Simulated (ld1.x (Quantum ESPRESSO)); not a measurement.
**nobelium TM: all-electron and pseudo phase curves**

nobelium (No), norm-conserving Troullier–Martins (Kleinman–Bylander form), made with ld1.x (Quantum ESPRESSO) 7.5 (PBE, scalar-relativistic). Core [Xe] 4f14 5d10 6s2, reference 5f13 6p6 6d1 7s2 7p0. Waves: 7s (bound): rc 2.30 bohr; 6p (bound): rc 2.50 bohr; 6d (bound): rc 3.10 bohr; 5f (bound): rc 0.90 bohr. Local part: the f channel. Core correction: none.

The phase is arctan(r·u′/u) with u = r·R(r), unwrapped; energies in Ry, scanned from -4 to 5 Ry. A pole is an energy at which the radial function vanishes at the test radius. The pseudo phase is shifted by a multiple of π to meet the all-electron one at the reference energy, and phase errors are pseudo minus all-electron; the curves can meet again beyond the range given. Levels narrower than the energy grid can be missing from the lists of poles.

Task: For each channel, where are the poles, and over which energies does the pseudopotential scatter like the atom?

Result:

```tsv
channel	radius (bohr)	reference energy (Ry)	poles, all-electron	poles, pseudo	unbroken range about the reference energy with phases within 0.05 rad	phase error 1 Ry above the reference energy (rad)
s	3.34	-0.37	0.84	0.69, 2.34	below 0.9	-0.027
p	3.34	-2.15	-2.11, 2.36	-2.11, 2.10	below 0.0	-0.001
d	3.34	-0.10	0.42, 4.63	0.42, 4.54	below 2.2	-0.001
f	3.34	-0.81	-0.80, 2.88	-0.80, 2.88	not even at the reference energy	+0.000
```

Note: ghost states, extra bound levels that the all-electron valence spectrum of the same l lacks: s at -627.9 eV, p at -286.2 eV, s at -162.9 eV, d at -105.2 eV. A true bound ghost makes a file unfit for plane-wave use.

Phases in the f channel:

| E (Ry) | all-electron | pseudo |
| --- | --- | --- |
| -4.00 | 1.430 | 1.430 |
| -3.52 | 1.422 | 1.422 |
| -3.04 | 1.413 | 1.413 |
| -2.56 | 1.401 | 1.401 |
| -2.08 | 1.386 | 1.386 |
| -1.60 | 1.366 | 1.366 |
| -1.12 | 1.332 | 1.332 |
| -0.64 | -1.802 | -1.802 |
| -0.16 | -1.876 | -1.876 |
| 0.32 | -1.984 | -1.984 |
| 0.80 | -2.259 | -2.258 |
| 1.28 | -3.353 | -3.352 |
| 1.76 | -4.327 | -4.327 |
| 2.24 | -4.577 | -4.577 |
| 2.72 | -4.686 | -4.686 |
| 3.20 | -4.760 | -4.760 |
| 3.68 | -4.832 | -4.832 |
| 4.16 | -4.937 | -4.937 |
| 4.64 | -5.196 | -5.197 |

Run time: the calculation behind this took 3.2 s of wall time on one thread (processor not recorded).
